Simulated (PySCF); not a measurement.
C3H8N (SMILES [CH2]C(C)N), doublet, geometry from GFN2-xTB; PBE0/6-31G, C-PCM(n-hexane) in PySCF.

PySCF was given this input:
```python
from pyscf import gto, scf, dft, solvent

mol = gto.Mole()
mol.atom = '''
    C    -0.62353845    1.28745272    0.14572848
    C    -0.01895542   -0.03717465    0.39342341
    C     1.43021444   -0.12030881   -0.07550985
    N    -0.79494498   -1.07368365   -0.32291365
    H    -0.42272115    1.79522761   -0.77993953
    H    -1.47099901    1.61285578    0.71974945
    H    -0.07895861   -0.29950011    1.45596588
    H     2.04974001    0.55918584    0.50313105
    H     1.50212398    0.15140109   -1.12652452
    H     1.79860892   -1.13472064    0.04825150
    H    -0.77592825   -0.88702140   -1.32112560
    H    -1.76357450   -1.06145809   -0.02096494
'''
mol.basis = '6-31g'
mol.spin = 1
mol.verbose = 4
mol.build()

mf = dft.UKS(mol)
mf.xc = 'pbe0'
mf = mf.PCM()
mf.with_solvent.method = 'C-PCM'
mf.with_solvent.eps = 1.8819
mf.kernel()
mf.analyze()
```

It wrote (shortened):

```
PySCF version 2.14.0

[INPUT] verbose = 4
[INPUT] num. atoms = 12
[INPUT] num. electrons = 33
[INPUT] charge = 0
[INPUT] spin (= nelec alpha-beta = 2S) = 1
[INPUT] symmetry False subgroup None
[INPUT] Mole.unit = angstrom
[INPUT] Symbol           X                Y                Z      unit          X                Y                Z       unit  Magmom
[INPUT]  1 C     -0.623538450000   1.287452720000   0.145728480000 AA   -1.178316898636   2.432933039126   0.275386915749 Bohr   0.0
[INPUT]  2 C     -0.018955420000  -0.037174650000   0.393423410000 AA   -0.035820552376  -0.070249907277   0.743462495892 Bohr   0.0
[INPUT]  3 C      1.430214440000  -0.120308810000  -0.075509850000 AA    2.702713590998  -0.227350701272  -0.142692936207 Bohr   0.0
[INPUT]  4 N     -0.794944980000  -1.073683650000  -0.322913650000 AA   -1.502228296298  -2.028968042923  -0.610218360384 Bohr   0.0
[INPUT]  5 H     -0.422721150000   1.795227610000  -0.779939530000 AA   -0.798827200561   3.392488514157  -1.473872105422 Bohr   0.0
[INPUT]  6 H     -1.470999010000   1.612855780000   0.719749450000 AA   -2.779785258406   3.047855702622   1.360129338806 Bohr   0.0
[INPUT]  7 H     -0.078958610000  -0.299500110000   1.455965880000 AA   -0.149210148076  -0.565973182177   2.751376759911 Bohr   0.0
[INPUT]  8 H      2.049740010000   0.559185840000   0.503131050000 AA    3.873447245463   1.056708090335   0.950779889265 Bohr   0.0
[INPUT]  9 H      1.502123980000   0.151401090000  -1.126524520000 AA    2.838602927342   0.286106595061  -2.128822815407 Bohr   0.0
[INPUT] 10 H      1.798608920000  -1.134720640000   0.048251500000 AA    3.398878264000  -2.144311237491   0.091182120099 Bohr   0.0
[INPUT] 11 H     -0.775928250000  -0.887021400000  -1.321125600000 AA   -1.466291884813  -1.676227512628  -2.496565560152 Bohr   0.0
[INPUT] 12 H     -1.763574500000  -1.061458090000  -0.020964940000 AA   -3.332672805267  -2.005865082804  -0.039617994818 Bohr   0.0

nuclear repulsion = 128.094416123881
number of shells = 36
number of NR pGTOs = 120
number of NR cGTOs = 52
basis = 6-31g
ecp = {}

******** <class 'pyscf.solvent._attach_solvent.PCMUKS'> ********
method = PCMUKS
initial guess = minao
damping factor = 0
level_shift factor = 0
DIIS = <class 'pyscf.scf.diis.CDIIS'>
diis_start_cycle = 1
diis_space = 8
diis_damp = 0
SCF conv_tol = 1e-09
SCF conv_tol_grad = None
SCF max_cycles = 50
direct_scf = True
direct_scf_tol = 1e-13
number electrons alpha = 17  beta = 16
XC library pyscf.dft.libxc version 7.1.2
    S. Lehtola, C. Steigemann, M. J. T. Oliveira, and M. A. L. Marques,  SoftwareX 7, 1–5 (2018)
XC functionals = pbe0
    C. Adamo and V. Barone,  J. Chem. Phys. 110, 6158 (1999)
    M. Ernzerhof and G. E. Scuseria,  J. Chem. Phys. 110, 5029 (1999)
radial grids:
    Treutler-Ahlrichs [JCP 102, 346 (1995); DOI:10.1063/1.469408] (M4) radial grids

becke partition: Becke, JCP 88, 2547 (1988); DOI:10.1063/1.454033
pruning grids: <function nwchem_prune>
grids dens level: 3
symmetrized grids: False
atomic radii adjust function: <function treutler_atomic_radii_adjust>
small_rho_cutoff = 0
******** <class 'pyscf.solvent.pcm.PCM'> (In testing) ********

WARN: PCM is an experimental feature. It is still in testing.
Features and APIs may be changed in the future.

lebedev_order = 29 (302 grids per sphere)
eps = 1.8819
frozen = False
Set gradient conv threshold to 3.16228e-05
tot grids = 134720
PCM E_diel = -0.000153185244695249
Solvent Energy = -0.000153185244695249
init E= -173.77483918718

PCM E_diel = -0.00536228683123701
Solvent Energy = -0.00536228683123701
cycle= 1 E= -173.519623156508  delta_E= 0.255  |g|= 0.251  |ddm|= 2.06
PCM E_diel = -0.00286301136606219
Solvent Energy = -0.00286301136606219
cycle= 2 E= -173.522576099902  delta_E= -0.00295  |g|= 0.256  |ddm|= 0.529
PCM E_diel = -0.00398333804741558
Solvent Energy = -0.00398333804741558
cycle= 3 E= -173.55498477143  delta_E= -0.0324  |g|= 0.033  |ddm|= 0.249
PCM E_diel = -0.00385914305584265
Solvent Energy = -0.00385914305584265
cycle= 4 E= -173.55544213195  delta_E= -0.000457  |g|= 0.0156  |ddm|= 0.0501
PCM E_diel = -0.00392224700890813
Solvent Energy = -0.00392224700890813
cycle= 5 E= -173.555609004094  delta_E= -0.000167  |g|= 0.00355  |ddm|= 0.0198
PCM E_diel = -0.00392004188370044
Solvent Energy = -0.00392004188370044
cycle= 6 E= -173.555621726738  delta_E= -1.27e-05  |g|= 0.00177  |ddm|= 0.00801
PCM E_diel = -0.00391998648655529
Solvent Energy = -0.00391998648655529
cycle= 7 E= -173.5556242226  delta_E= -2.5e-06  |g|= 0.000453  |ddm|= 0.00329
PCM E_diel = -0.00392165251842034
Solvent Energy = -0.00392165251842034
cycle= 8 E= -173.555624430872  delta_E= -2.08e-07  |g|= 6.54e-05  |ddm|= 0.00115
PCM E_diel = -0.00392156829348439
Solvent Energy = -0.00392156829348439
cycle= 9 E= -173.555624436449  delta_E= -5.58e-09  |g|= 2.07e-05  |ddm|= 0.00018
PCM E_diel = -0.0039216136755248
Solvent Energy = -0.0039216136755248
cycle= 10 E= -173.55562443684  delta_E= -3.91e-10  |g|= 1.28e-05  |ddm|= 4.6e-05
PCM E_diel = -0.00392160171405048
Solvent Energy = -0.00392160171405048
Extra cycle  E= -173.555624436872  delta_E= -3.22e-11  |g|= 1.28e-05  |ddm|= 2.62e-05
converged SCF energy = -173.555624436872  <S^2> = 0.75469148  2S+1 = 2.004686
**** SCF Summaries ****
Total Energy =                        -173.555624436871767
Nuclear Repulsion Energy =             128.094416123880990
One-electron Energy =                 -486.592795851553319
Two-electron Energy =                  184.946676892514631
Two-electron Coulomb Energy =          210.929827191439301
DFT Exchange-Correlation Energy =      -25.983150298924656
**** MO energy ****
                             alpha | beta                alpha | beta
MO #1   energy= -14.3715127408471  | -14.3683540130496  occ= 1 | 1
MO #2   energy= -10.2553692807491  | -10.2565960398522  occ= 1 | 1
MO #3   energy= -10.2225561892978  | -10.2075909582034  occ= 1 | 1
MO #4   energy= -10.2067743927311  | -10.2065276066933  occ= 1 | 1
MO #5   energy= -0.921759255866987 | -0.913967442954046 occ= 1 | 1
MO #6   energy= -0.772314954923075 | -0.762714694074447 occ= 1 | 1
MO #7   energy= -0.701355629608177 | -0.677700143594273 occ= 1 | 1
MO #8   energy= -0.59553387187397  | -0.584920522061295 occ= 1 | 1
MO #9   energy= -0.51273677304426  | -0.509881476941596 occ= 1 | 1
MO #10  energy= -0.462529666463092 | -0.457152399610685 occ= 1 | 1
MO #11  energy= -0.448240678934381 | -0.442758837551028 occ= 1 | 1
MO #12  energy= -0.425646046951669 | -0.416883499501393 occ= 1 | 1
MO #13  energy= -0.378002682284017 | -0.373400928934888 occ= 1 | 1
MO #14  energy= -0.371983335547461 | -0.366891078603572 occ= 1 | 1
MO #15  energy= -0.346410101259784 | -0.3448640791459   occ= 1 | 1
MO #16  energy= -0.264509713944041 | -0.238745658635833 occ= 1 | 1
MO #17  energy= -0.20284102917371  | -0.0306140627882905 occ= 1 | 0
MO #18  energy= 0.10297806387373   | 0.106604198484685  occ= 0 | 0
MO #19  energy= 0.143217886160883  | 0.14474659832777   occ= 0 | 0
MO #20  energy= 0.149065574162728  | 0.155175870453105  occ= 0 | 0
MO #21  energy= 0.164327376148544  | 0.173514615907868  occ= 0 | 0
MO #22  energy= 0.18977978249444   | 0.191810480216055  occ= 0 | 0
MO #23  energy= 0.200331573030303  | 0.201471050862646  occ= 0 | 0
MO #24  energy= 0.204811556450597  | 0.206365033956083  occ= 0 | 0
MO #25  energy= 0.212452855136758  | 0.216310327595215  occ= 0 | 0

To work with the spin densities directly, `use mulliken_meta_spin()` only printing them here.

 ** Mulliken spin pop alpha/beta on meta-lowdin orthogonal AOs **
 ** Mulliken Spin Density (per AO)  **
spin_pop of  0 C 1s       -0.00001
spin_pop of  0 C 2s        0.04814
spin_pop of  0 C 3s       -0.00054
spin_pop of  0 C 2px       0.38654
spin_pop of  0 C 2py       0.28585
spin_pop of  0 C 2pz       0.25794
spin_pop of  0 C 3px       0.00265
spin_pop of  0 C 3py       0.00204
spin_pop of  0 C 3pz       0.00181
spin_pop of  1 C 1s        0.00000
spin_pop of  1 C 2s       -0.00764
spin_pop of  1 C 3s        0.00006
spin_pop of  1 C 2px      -0.01116
spin_pop of  1 C 2py      -0.02278
spin_pop of  1 C 2pz      -0.00760
spin_pop of  1 C 3px       0.00009
spin_pop of  1 C 3py       0.00104
spin_pop of  1 C 3pz       0.00011
spin_pop of  2 C 1s       -0.00000
spin_pop of  2 C 2s        0.00162
spin_pop of  2 C 3s        0.00000
spin_pop of  2 C 2px       0.00403
spin_pop of  2 C 2py       0.00086
spin_pop of  2 C 2pz       0.00212
spin_pop of  2 C 3px      -0.00001
spin_pop of  2 C 3py       0.00019
spin_pop of  2 C 3pz      -0.00006
spin_pop of  3 N 1s       -0.00000
spin_pop of  3 N 2s        0.00054
spin_pop of  3 N 3s       -0.00016
spin_pop of  3 N 2px       0.00277
spin_pop of  3 N 2py       0.10743
spin_pop of  3 N 2pz       0.00488
spin_pop of  3 N 3px      -0.00029
spin_pop of  3 N 3py       0.00006
spin_pop of  3 N 3pz      -0.00004
spin_pop of  4 H 1s       -0.02985
spin_pop of  4 H 2s        0.00027
spin_pop of  5 H 1s       -0.02992
spin_pop of  5 H 2s        0.00028
spin_pop of  6 H 1s        0.00574
spin_pop of  6 H 2s       -0.00001
spin_pop of  7 H 1s       -0.00072
spin_pop of  7 H 2s        0.00023
spin_pop of  8 H 1s       -0.00067
spin_pop of  8 H 2s       -0.00000
spin_pop of  9 H 1s        0.00052
spin_pop of  9 H 2s       -0.00010
spin_pop of  10 H 1s       -0.00362
spin_pop of  10 H 2s        0.00061
spin_pop of  11 H 1s       -0.00396
spin_pop of  11 H 2s        0.00073
 ** Mulliken Spin Density (per atom)  **
spin density of  0 C =      0.98442
spin density of  1 C =     -0.04789
spin density of  2 C =      0.00875
spin density of  3 N =      0.11518
spin density of  4 H =     -0.02958
spin density of  5 H =     -0.02964
spin density of  6 H =      0.00573
spin density of  7 H =     -0.00049
spin density of  8 H =     -0.00067
spin density of  9 H =      0.00042
spin density of  10 H =     -0.00301
spin density of  11 H =     -0.00323
 ** Mulliken pop alpha/beta on meta-lowdin orthogonal AOs **
 ** Mulliken pop       alpha | beta **
In total            17.00000 | 16.00000
 ** Mulliken atomic charges   ( Nelec_alpha | Nelec_beta ) **
charge of  0C =     -0.28962  (     3.63702      2.65260 )
charge of  1C =      0.00922  (     2.97145      3.01933 )
charge of  2C =     -0.33778  (     3.17326      3.16451 )
charge of  3N =     -0.48190  (     3.79854      3.68336 )
charge of  4H =      0.11199  (     0.42922      0.45879 )
charge of  5H =      0.11488  (     0.42774      0.45738 )
charge of  6H =      0.11409  (     0.44582      0.44009 )
charge of  7H =      0.11628  (     0.44161      0.44210 )
charge of  8H =      0.10694  (     0.44619      0.44686 )
charge of  9H =      0.11957  (     0.44043      0.44000 )
charge of  10H =      0.20641  (     0.39529      0.39830 )
charge of  11H =      0.20990  (     0.39343      0.39667 )
Dipole moment(X, Y, Z, Debye): -0.91407,  1.03495, -0.50860
```
